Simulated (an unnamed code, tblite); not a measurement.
Removing and adding an electron: trans-PdH2(CNMe)2 (C4H8N2Pd). Total charge 0; singlet. Geometry: PBE-D4/def2-SVP. The unnamed code, gas phase; energy differences of separate SCF runs; the oxidised species was run as a doublet alone; the reduced species was run as a doublet alone.

```xyz
15

Pd    0.000    0.000   -0.001
H     0.256   -0.384    1.578
C     0.518   -1.782   -0.518
N     0.835   -2.876   -0.836
C     1.208   -4.179   -1.216
H     0.839   -4.920   -0.477
H     2.313   -4.260   -1.269
H     0.789   -4.432   -2.212
H    -0.255    0.384   -1.579
C    -0.517    1.783    0.517
N    -0.834    2.876    0.835
C    -1.208    4.178    1.216
H    -2.307    4.235    1.357
H    -0.918    4.912    0.435
H    -0.718    4.463    2.170
```

In the def2 sets Pd takes a core potential; there is no spin–orbit coupling. The xTB rows come from tblite. HOMO above LUMO, or a gap near zero within one spin, warns that the state may not be the lowest or that an electron is smeared out.

| level | −HOMO (eV) | vertical IE (eV) | −LUMO (eV) | vertical EA (eV) | HOMO–LUMO gap (eV) | IE − EA (eV) | remarks |
| --- | --- | --- | --- | --- | --- | --- | --- |
| PBE-D4/def2-TZVP | 4.93 | 7.60 | 1.77 | – | 3.16 | – | – |
| PBE-D4/def2-TZVPD | 4.95 | – | 1.80 | -0.26 | 3.15 | – | HOMO above zero (-1 doublet), gap within one spin near zero (-1 doublet) |
| r2SCAN-D4/def2-TZVP | 5.16 | 7.63 | 1.60 | – | 3.56 | – | – |
| r2SCAN-D4/def2-TZVPD | 5.18 | – | 1.62 | -0.38 | 3.55 | – | HOMO above zero (-1 doublet) |

Estimate the rows for GFN1-xTB, GFN2-xTB, PBE0-D4/def2-TZVP, PBE0-D4/def2-TZVPD.


| level | −HOMO (eV) | vertical IE (eV) | −LUMO (eV) | vertical EA (eV) | HOMO–LUMO gap (eV) | IE − EA (eV) | remarks |
| --- | --- | --- | --- | --- | --- | --- | --- |
| GFN1-xTB | 10.23 | 13.30 | 7.35 | 4.76 | 2.88 | 8.54 | – |
| GFN2-xTB | 9.23 | 12.10 | 7.06 | 4.49 | 2.16 | 7.61 | – |
| PBE0-D4/def2-TZVP | 5.86 | 7.62 | 0.90 | – | 4.96 | – | – |
| PBE0-D4/def2-TZVPD | 5.88 | – | 0.92 | -0.47 | 4.95 | – | HOMO above zero (-1 doublet) |

   A HOMO above zero means that the electron is unbound at that level or that self-interaction error raises the level; the energy of removing that electron tells which. Raw xTB energy differences between charge states are shifted by several eV; the methods need an empirical correction for them. A negative affinity means that the extra electron isn't bound; its size then hangs on the basis.

Wall times with 15 atoms in the input: PBE-D4/def2-TZVP single point in the unnamed code (2 runs), 3.8 to 7.5 s each on 4 threads; r2SCAN-D4/def2-TZVP single point in the unnamed code (2 runs), 6.5 to 13 s each on 4 threads; PBE0-D4/def2-TZVP single point in the unnamed code (2 runs), 8 to 16 s each on 4 threads; PBE-D4/def2-TZVPD single point in the unnamed code (2 runs), 5 to 31 s each on 4 threads; r2SCAN-D4/def2-TZVPD single point in the unnamed code (2 runs), 7 to 44 s each on 4 threads; PBE0-D4/def2-TZVPD single point in the unnamed code (2 runs), 7 to 56 s each on 4 threads. They ran on Intel Xeon Platinum 8259CL. Each time covers all that its run computed. The hosts were shared, and the unnamed code was a development build.
